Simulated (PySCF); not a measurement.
**31P chemical shifts**

- σ from GIAO-PBE0/pcSseg-1
- GFN2-xTB structure
- run in PySCF
- gas phase, averaged over atoms made equivalent by symmetry, fast rotation or ring inversion, relativity neglected, one conformer

Shieldings were converted by a linear fit to measured shifts: 31P (scatter 18.1 ppm rms vs H3PO4, solution or neat liquid). Occasional misses reach two or three times the rms, and more in compound classes unlike the fitted ones.

Question: Give the 31P shifts of `C[P@@]1(=O)CC[C@H]1C(F)(F)F`, `O=[P@@H]1CCC[C@H]1C(F)(F)F`, `C=C[P@@](=O)(CC)C(F)(F)F`, `O=[P@@H]1CC[C@H](C(F)(F)F)C1`.

Answer: 
```
                    compound                                           environment  δ (ppm)
 C[P@@]1(=O)CC[C@H]1C(F)(F)F     phosphorus bonded to 3 C, O, in a 4-membered ring     18.6
  O=[P@@H]1CCC[C@H]1C(F)(F)F  phosphorus bonded to 2 C, O, H, in a 5-membered ring     20.7
    C=C[P@@](=O)(CC)C(F)(F)F                           phosphorus bonded to 3 C, O     13.8
O=[P@@H]1CC[C@H](C(F)(F)F)C1  phosphorus bonded to 2 C, O, H, in a 5-membered ring     15.1
```

Question: Match the shifts 138.5, 18.8, -57.0, -95.3, -220.1 ppm to `C[P@TB4](C)(C)(C)C(F)(F)F`, `CC[P@](C)(=O)C(F)=C(F)F`, `C1=C(c2ccccc2)P1`, `COC(=O)c1[nH]ccp1`, `O=P1(CCC(F)(F)F)CC1`.

Answer: 138.5: COC(=O)c1[nH]ccp1 (phosphorus bonded to 2 C, in a 5-membered ring); 18.8: CC[P@](C)(=O)C(F)=C(F)F (phosphorus bonded to 3 C, O); -57.0: O=P1(CCC(F)(F)F)CC1 (phosphorus bonded to 3 C, O, in a 3-membered ring); -95.3: C[P@TB4](C)(C)(C)C(F)(F)F (phosphorus bonded to 5 C); -220.1: C1=C(c2ccccc2)P1 (phosphorus bonded to 2 C, H, in a 3-membered ring).

Cost: 9 timed runs behind this (PBE0/pcSseg-1 NMR shielding; inputs of 15 to 21 atoms) needed 28 s to 2.1 min of wall time each (median 50 s), on one thread of Arm Neoverse V1 or Arm Neoverse V2 (where recorded). Some hosts were shared, so the times are rough.
